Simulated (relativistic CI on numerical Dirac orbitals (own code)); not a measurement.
## Slater and spin-orbit integrals, Rg⁹⁹⁺

Calculated at this level of theory: Dirac-Coulomb-Breit CI, separate exchange-only KLI orbitals for each configuration, a model potential for QED, unscaled Slater integrals (own radial code, finite nucleus).

Slater integrals F^k, G^k are unscaled and averaged over j, outside the closed core [Ne]; ζ comes from projecting the Hamiltonian with its Breit term on Σ l·s of the shell.

- 3s3p: G^1(3s,3p) = 1.1464e+06, ζ(3p) = 1.5623e+07 cm⁻¹; <r>(3s) = 0.102, <r^2>(3s) = 0.01206, <r>(3p) = 0.1064, <r^2>(3p) = 0.01335 (bohr units).
- 3p²: F^2(3p,3p) = 875310, ζ(3p) = 1.5628e+07 cm⁻¹; <r>(3p) = 0.1065, <r^2>(3p) = 0.01336 (bohr units).
- 3s3d: G^2(3s,3d) = 809730, ζ(3d) = 1.716e+06 cm⁻¹; <r>(3s) = 0.102, <r^2>(3s) = 0.01206, <r>(3d) = 0.09816, <r^2>(3d) = 0.01112 (bohr units).

Averages of the first 10 configurations, taken without configuration mixing, which lowers the lowest level and can move excited configurations by several eV; other configurations of the list can lie among them:

| Configuration | Parity | States | Average energy above the lowest level (eV) |
| --- | --- | --- | --- |
| 3s² | even | 1 | 5.2 |
| 3s3p | odd | 12 | 2227.8 |
| 3p² | even | 15 | 4491.5 |
| 3s3d | even | 20 | 3855.9 |
| 3d² | even | 45 | 7727.6 |
| 3p3d | odd | 60 | 6102.0 |
| 3p4s | odd | 12 | 11460.4 |
| 3s4s | even | 4 | 9204.8 |
| 3d4s | even | 20 | 13070.4 |
| 3s4p | odd | 12 | 10119.4 |

Time and hardware: the calculation behind this took 0.89 s on one thread (processor not recorded).
